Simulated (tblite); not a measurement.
Compound: C₁₃H₁₀O.
Atom-mapped SMILES: `[CH3:1][O:2][C:3]1=[c:4]2[cH:5][c:6]3[c:7]([cH:8][c:9]2[CH:10]=[CH:11]1)=[CH:12][CH:13]=[CH:14]3` (hydrogens: H15, H16, H17 on C1; H18 on C5; H19 on C8; H20 on C10; H21 on C11; H22 on C12; H23 on C13; H24 on C14)

Computed with GFN2-xTB (tblite), gas phase: L-BFGS steps from a force-field or distance-geometry start until the largest atomic force falls under 0.01 eV/Å.

Step 0: E = -1004.7202 eV
```
atom  x, y, z in Å  |  force x, y, z in eV/Å
C1     -3.1877    1.3978    0.1891   -0.696   0.276   0.277
O2     -3.2195   -0.0105    0.2217    0.929  -0.069   0.009
C3     -2.0227   -0.6797    0.1679   -2.669  -0.240   0.076
C4     -0.7333   -0.3022    0.0515    1.705  -0.132   0.025
C5     -0.0480    0.9706   -0.0186   -1.034  -1.005  -0.026
C6      1.2884    0.9434   -0.1249    0.244  -0.356  -0.002
C7      2.0187   -0.3290   -0.1423   -1.415  -0.490   0.149
C8      1.3645   -1.6101   -0.0501    0.502   0.926  -0.117
C9      0.0227   -1.5938    0.0432   -0.184   0.912  -0.033
C10    -0.9136   -2.6882    0.1447    0.171   0.284  -0.031
C11    -2.1332   -2.1345    0.2113   -0.574  -0.025   0.105
C12     3.3157   -0.0221   -0.2400    1.906   1.119  -0.138
C13     3.4548    1.4332   -0.2830    1.616  -0.658  -0.155
C14     2.2545    2.0159   -0.2247   -0.758  -0.199   0.106
H15    -4.2340    1.7604    0.2569    0.390  -0.402  -0.036
H16    -2.6567    1.8130    1.0591    0.091  -0.125  -0.283
H17    -2.7836    1.7639   -0.7547    0.225   0.028   0.017
H18    -0.5877    1.9010   -0.0134   -0.110   0.058   0.036
H19     1.9326   -2.5279   -0.0640    0.088   0.067   0.004
H20    -0.6596   -3.7339    0.1585    0.025   0.146  -0.010
H21    -3.0709   -2.6541    0.3002   -0.038   0.148  -0.017
H22     4.1479   -0.7046   -0.2808    0.013   0.041   0.003
H23     4.4149    1.9472   -0.3635   -0.380  -0.297   0.038
H24     2.0241    3.0637   -0.2368   -0.046  -0.006   0.002
```

Question: Estimate the geometry and energy of step 1. (The exact step hangs on the optimiser's Hessian estimate; all steps are aligned on step 0, rigid shifts and turns removed.)

Answer: E = -1004.9038 eV, largest force 1.064 eV/Å
```
atom  x, y, z in Å  |  force x, y, z in eV/Å
C1     -3.1977    1.4017    0.1930    0.031   0.114  -0.023
O2     -3.2062   -0.0115    0.2218   -0.299   0.373   0.070
C3     -2.0608   -0.6831    0.1690    0.399  -0.502  -0.101
C4     -0.7089   -0.3040    0.0519   -0.740  -0.741   0.186
C5     -0.0628    0.9563   -0.0189   -0.340  -0.403  -0.064
C6      1.2919    0.9383   -0.1249   -0.120  -0.281   0.025
C7      1.9985   -0.3360   -0.1402    0.845   0.587  -0.049
C8      1.3716   -1.5969   -0.0517    0.337   0.296  -0.071
C9      0.0200   -1.5807    0.0427   -0.232   0.405  -0.004
C10    -0.9112   -2.6841    0.1443    0.213   0.625  -0.043
C11    -2.1414   -2.1349    0.2128   -0.386   0.345   0.060
C12     3.3430   -0.0061   -0.2420   -0.122   0.683   0.007
C13     3.4779    1.4238   -0.2852   -0.151  -0.475  -0.028
C14     2.2437    2.0130   -0.2232    0.251  -0.784   0.047
H15    -4.2285    1.7547    0.2564   -0.057  -0.279   0.006
H16    -2.6554    1.8112    1.0551    0.081  -0.065  -0.197
H17    -2.7804    1.7643   -0.7544    0.108  -0.002   0.171
H18    -0.5893    1.9018   -0.0129   -0.080  -0.172   0.034
H19     1.9339   -2.5270   -0.0640   -0.002   0.277  -0.001
H20    -0.6592   -3.7318    0.1584    0.032   0.213  -0.010
H21    -3.0714   -2.6520    0.3000   -0.258  -0.061   0.010
H22     4.1480   -0.7040   -0.2808    0.319  -0.144  -0.013
H23     4.4095    1.9429   -0.3629    0.236   0.042  -0.017
H24     2.0234    3.0636   -0.2367   -0.064  -0.051   0.006
```

The energy changes by -0.1836 eV. The first-order estimate −F·Δx gives -0.3997 eV and the mean of the old and new forces, exact on a quadratic surface, -0.1922 eV. The step makes an angle of 0° with the force vector and moves no atom by more than 0.038 Å.

The cost below is that of the whole relaxation. On one thread of an Arm Neoverse V2, no GPU, shared host with 32 logical CPUs at a one-minute load of 17, this took 0.23 s of wall time.
